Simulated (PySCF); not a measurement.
One entry of a table of gas-phase calculations, keyed by method.

```json
{
 "formula": "C3H8BFO",
 "smiles": "BO[C@H](C)CF",
 "inchi": "InChI=1S/C3H8BFO/c1-3(2-5)6-4/h3H,2,4H2,1H3/t3-/m1/s1",
 "charge": 0,
 "multiplicity": 1,
 "geometry_level": "PBE0-D3(BJ)/def2-SVP",
 "atoms_angstrom": [
  ["B", 2.1, 0.654, -0.379],
  ["O", 0.763, 0.724, -0.466],
  ["C", -0.105, -0.201, 0.167],
  ["C", -0.873, -0.984, -0.874],
  ["C", -1.018, 0.607, 1.075],
  ["F", -1.874, -0.237, 1.732],
  ["H", 2.624, -0.23, 0.269],
  ["H", 2.731, 1.498, -0.97],
  ["H", 0.487, -0.891, 0.795],
  ["H", -0.196, -1.61, -1.472],
  ["H", -1.61, -1.632, -0.381],
  ["H", -1.403, -0.298, -1.552],
  ["H", -0.42, 1.165, 1.815],
  ["H", -1.603, 1.327, 0.477]
 ],
 "electronic_structure_code": "PySCF",
 "results": {
  "PBE0-D3(BJ)/def2-SVP geometry optimisation, gas phase": {
   "point_group": "C1",
   "rotational_constants_GHz": [6.449, 2.21, 1.816]
  },
  "CAM-B3LYP/def2-SVPD ground state and vertical TDDFT (core frozen in the response)": {
   "dipole_D": 0.37,
   "homo_eV": -10.28,
   "lumo_eV": 0.43,
   "S1_eV": 6.32,
   "strongest_line_of_6_singlets_eV": 8.19,
   "polarisability_au": 57.6,
   "r2_bohr2_about_centre_of_nuclear_charge": 671.4,
   "singlets_eV_and_f": [
    [6.32, 0.0],
    [8.03, 0.005],
    [8.19, 0.171],
    [8.61, 0.046],
    [9.06, 0.041],
    [9.2, 0.016]
   ]
  }
 }
}
```

No computed singlet falls in the visible range (750 to 380 nm, 1.65 to 3.26 eV); S1 lies 3.06 eV above its blue end. With B = h/(8π²I), that is 505.379 GHz u Å² over I, the principal moments of inertia are 78.4, 228.6 and 278.3 u Å² (most abundant isotopes); the inertial defect Ic − Ia − Ib is -28.7 u Å² (zero for a rigid planar frame, negative otherwise).

Conformer computed: `[BH2:1][O:2][C@H:3]([CH3:4])[CH2:5][F:6]`: B1–O2–C3–C4 -115°, O2–C3–C5–F6 -179°.

One conformer stands for the species.

Wall times with 14 atoms in the input: TDDFT CAM-B3LYP/def2-SVPD, 64 s; PBE0-D3(BJ)/def2-SVP geometry optimisation, 1.8 min. They ran on one thread (processor not recorded). This isn't a like-for-like benchmark.
